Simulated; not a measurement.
All-electron atom: Ra82+ in [He] 2s2 2p2 (the NIST ground configuration).

Calculated with a radial shooting solver on a logarithmic mesh with Libxc functionals: Dirac Kohn-Sham, PBE, spin-unpolarised, spherical densities, point nucleus; open shells are shared between the two j in proportion to 2j + 1.

Energy parts (eV):
part                      energy
total                 -347481.31
kinetic                449540.89
electron-nucleus      -806055.65
Hartree                 12159.00
exchange-correlation    -3125.55

Orbitals (lengths in bohr, moments of r in powers of bohr):
\begin{tabular}{lrrrr}
orbital & occ. & eigenvalue (eV) & <r> & small-component weight \\ \hline
1s1/2 & 2 & -114378.4 & 0.01451 & 1.15e-01 \\
2s1/2 & 2 & -28168.99 & 0.05859 & 2.85e-02 \\
2p1/2 & 0.666667 & -27771.88 & 0.04743 & 2.84e-02 \\
2p3/2 & 1.33333 & -24435.54 & 0.05647 & 2.48e-02 \\
3s1/2 & 0 & -11876.01 & 0.1398 & 1.19e-02 \\
3p1/2 & 0 & -11747.15 & 0.1293 & 1.18e-02 \\
3p3/2 & 0 & -10780.41 & 0.1424 & 1.08e-02 \\
\end{tabular}

The highest occupied level is 2p3/2 at -24436 eV. The density falls to 0.001 e/bohr^3 at r = 0.25 bohr. For comparison, the ionisation energy in NIST's Atomic Spectra Database is 27830 eV (theoretical). In exact Kohn-Sham theory the highest level is minus the ionisation energy, but local and semilocal functionals leave it too shallow, through self-interaction and a potential that decays too fast; potentials with the right tail come closer. Summed over all electrons, <r^2> = 0.01586 bohr^2, which gives a Langevin (diamagnetic) susceptibility term of -0.0126 x 10^-6 cm^3/mol.

Beside tabulated values, note that spin-unpolarised runs miss the spin-polarisation part of the exchange energy of open shells.

Timing: the run behind this took 0.05 s (wall time) on one thread (processor not recorded).
